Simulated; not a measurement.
Breaking the Ga1–H2 bond in CH5GaO (SMILES [CH3][GaH][OH]) (multiplicity 1 held, fragments rigid). Energies count from the point at 1.570 Å.
Geometry at that point (charge 0, multiplicity 1):
```xyz
8

Ga    -0.2039    -0.2009    -0.1879
H     -1.1241    -1.1816    -0.9986
C      0.2337     1.6848    -0.5235
H      0.7101     1.7996    -1.4987
H      0.9079     2.0550     0.2475
H     -0.6724     2.2933    -0.5268
O      0.5892    -0.8806     1.2853
H      0.3833    -1.8034     1.4613
```

R- and RO- levels are restricted; in cc, def2 and unpolarised 6-31G sets they are followed outwards from rest. Unrestricted levels (U-) break spin symmetry where that is lower. Levels need not reach the same state.

Correlated levels freeze the cores. Filled d and f shells under p-block atoms count as core.

The values were computed with an electronic-structure code (Gaussian orbitals). Each number belongs to the level named beside it.

Question: One of these levels gives 68.91 kcal/mol for the energy at R = 5.025 Å. Which one is it?
(A) R-CCSD(T)/cc-pVTZ
(B) R-B3LYP/cc-pVTZ
(C) U-r2SCAN/cc-pVTZ

Answer: A, R-CCSD(T)/cc-pVTZ. The others give 79.82 (U-r2SCAN/cc-pVTZ), 111.42 (R-B3LYP/cc-pVTZ). This far out, CCSD(T) on a closed-shell reference breaks down (its perturbative triples overshoot, which typically makes the curve turn over), so its 68.91 kcal/mol reflects a failure of the method and is not the bond's true energy.

Doubts at one or more of the structures used: a spin-contaminated determinant (U-r2SCAN/cc-pVTZ); a restricted determinant that unrestricted orbitals would lower (R-B3LYP/cc-pVTZ, R-CCSD(T)/cc-pVTZ); other coupled-cluster roots lie near (R-CCSD(T)/cc-pVTZ); T1 above 0.05 (R-CCSD(T)/cc-pVTZ).

The program is a first-principles code.
